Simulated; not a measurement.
`C[B](C)[SnH3]` + H₂S → `[SH][SnH3]` + `CBC`  (cleavage of the Sn–B bond)

Program: an electronic-structure code. Geometries: PBE0-D4/def2-TZVP. ΔE: electronic, gas phase. CCSD(T)/CBS adds triple-zeta CCSD(T) − MP2 to the extrapolated MP2 energy (def2 sets, frozen cores). This one scheme is used for every species. Functionals use def2-TZVPP. B3LYP here is the variant with VWN-RPA as its local correlation; programs differ in this. Elements past krypton have def2 core potentials. For Sn outer-core shells are correlated without core-valence functions, which leaves a few kJ/mol of doubt a bond.

```json
{"level": "ωB97X-V", "ΔE (eV)": "-0.69"}
{"level": "B2PLYP", "ΔE (eV)": "-0.71"}
{"level": "PBE0", "ΔE (eV)": "-0.68"}
{"level": "B3LYP", "ΔE (eV)": "-0.74"}
```

(1) What does CCSD(T)/CBS give? (Estimate.)

Largest T1 diagnostic among the species: 0.012.

Results:

(1) Computed: -0.64 eV. The listed levels differ from it by -0.05, -0.07, -0.04, -0.10 eV.

From PBE to PBE0 (25 % exact exchange), in def2-TZVPP and without D4, ΔE moves by −0.04 eV. The D4 term adds +0.06 eV with B3LYP and +0.03 eV with PBE0; it sums over pairs of atoms, weighted by their polarisabilities, and B3LYP, whose exchange is more repulsive, gets the larger term. In def2-TZVPP, CCSD(T) changes the Hartree–Fock value by +0.27 eV (the triples alone add +0.02 eV) and MP2 changes it by +0.24 eV.

CCSD(T)/CBS has its own doubt, a few kJ/mol and more with outer-core shells, so smaller differences from it don't rank the levels.

Wall-clock times of runs on species here (3 to 13 atoms): PBE0-D4/def2-TZVPP single point (4 runs), 0.25 to 3 s each on 2 to 4 threads; wB97X-V/def2-TZVPP single point (4 runs), 0.45 to 7.5 s each on 2 to 4 threads; CCSD(T)/def2-TZVPP single point (4 runs), 0.3 s to 3.5 min each on 2 to 4 threads; PBE0-D4/def2-TZVP vibrational analysis (3 runs), 2.9 to 88 s each on 2 threads. The processor was Arm Neoverse V2 (where recorded). Some hosts were shared, and the program was a development build.
